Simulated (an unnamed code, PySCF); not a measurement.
H₄Ge, charge +1, doublet, at a GFN2-xTB geometry (a state made from the parent by changing its charge; the spin is typed, not shown lowest). Base run: CASSCF(5,7)/def2-SVP (PySCF).

PySCF was given this input:
```python
from pyscf import gto, scf, mcscf
import numpy

mol = gto.M(
    atom='''
Ge   -0.000000   -0.000000   -0.000000
H    -0.694786   -0.619962   -1.218135
H     0.643566   -0.620551    1.245662
H    -1.204931    0.685898    0.654691
H     1.256151    0.554615   -0.682217
''',
    basis='def2-svp',
    charge=1,
    spin=1,
    verbose=3,
)

mf = scf.ROHF(mol)
mf.kernel()
mc = mcscf.CASSCF(mf, 7, 5)
mc.fix_spin_(ss=0.75)
mc.kernel()
occ = numpy.linalg.eigvalsh(mc.fcisolver.make_rdm1(mc.ci, mc.ncas, mc.nelecas))[::-1]
ss = mc.fcisolver.spin_square(mc.ci, mc.ncas, mc.nelecas)[0]
print('natural occupations', occ.round(4), ' <S^2>', round(ss, 4))
```

Programs used: unnamed code, PySCF; a row that names a program was run with it.

The base run was repeated with changes; each row names its change, and settings that it needs were set with it.

```json
[
 {"change": "base", "ΔE vs base (mEh)": "0.000", "natural occupations": "1.95 1.95 1.02 0.03 0.03 0.02 0.02", "<S^2> of the state": "0.75"},
 {"change": "conv_tol = 1e-5", "ΔE vs base (mEh)": "0.000", "natural occupations": "1.95 1.95 1.02 0.03 0.03 0.02 0.02", "<S^2> of the state": "0.75"},
 {"change": "code = unnamed", "ΔE vs base (mEh)": "0.004", "natural occupations": "-", "<S^2> of the state": "-"},
 {"change": "correction = SC-NEVPT2", "ΔE vs base (mEh)": "-252.8", "natural occupations": "1.95 1.95 1.02 0.03 0.03 0.02 0.02", "<S^2> of the state": "0.75"},
 {"change": "solver = newton", "ΔE vs base (mEh)": "0.000", "natural occupations": "1.95 1.95 1.02 0.03 0.03 0.02 0.02", "<S^2> of the state": "0.75"},
 {"change": "active space = 7 electrons, 7 orbitals", "ΔE vs base (mEh)": "-0.257", "natural occupations": "1.99 1.95 1.95 1.02 0.03 0.03 0.02", "<S^2> of the state": "0.75"},
 {"change": "active space = 3 electrons, 5 orbitals", "ΔE vs base (mEh)": "[?]", "natural occupations": "[?]", "<S^2> of the state": "0.75"},
 {"change": "active space = 5 electrons, 4 orbitals", "ΔE vs base (mEh)": "[?]", "natural occupations": "[?]", "<S^2> of the state": "0.75"},
 {"change": "active space = 3 electrons, 4 orbitals", "ΔE vs base (mEh)": "[?]", "natural occupations": "[?]", "<S^2> of the state": "0.75"},
 {"change": "code = unnamed; correction = SC-NEVPT2, all electrons", "ΔE vs base (mEh)": "-252.8", "natural occupations": "-", "<S^2> of the state": "-"},
 {"change": "fix_spin_ = off", "ΔE vs base (mEh)": "0.000", "natural occupations": "1.95 1.95 1.02 0.03 0.03 0.02 0.02", "<S^2> of the state": "0.75"}
]
```

Question: Some entries are withheld; supply them.

Answer: 
- active space = 3 electrons, 5 orbitals, ΔE vs base (mEh): 23.037
- active space = 3 electrons, 5 orbitals, natural occupations: 1.94 1.01 0.03 0.02 0.00
- active space = 5 electrons, 4 orbitals, ΔE vs base (mEh): 42.379
- active space = 5 electrons, 4 orbitals, natural occupations: 1.99 1.99 1.01 0.02
- active space = 3 electrons, 4 orbitals, ΔE vs base (mEh): 25.063
- active space = 3 electrons, 4 orbitals, natural occupations: 1.94 1.01 0.03 0.02

Active orbitals are taken around the Fermi level unless the row says otherwise; CASSCF can end in different local minima, and two programs can end on different orbitals. State-averaged rows give the lowest state.

Open shells are given as the SCF converged; they aren't shown to be the lowest states, and a large step between rows can be another state.
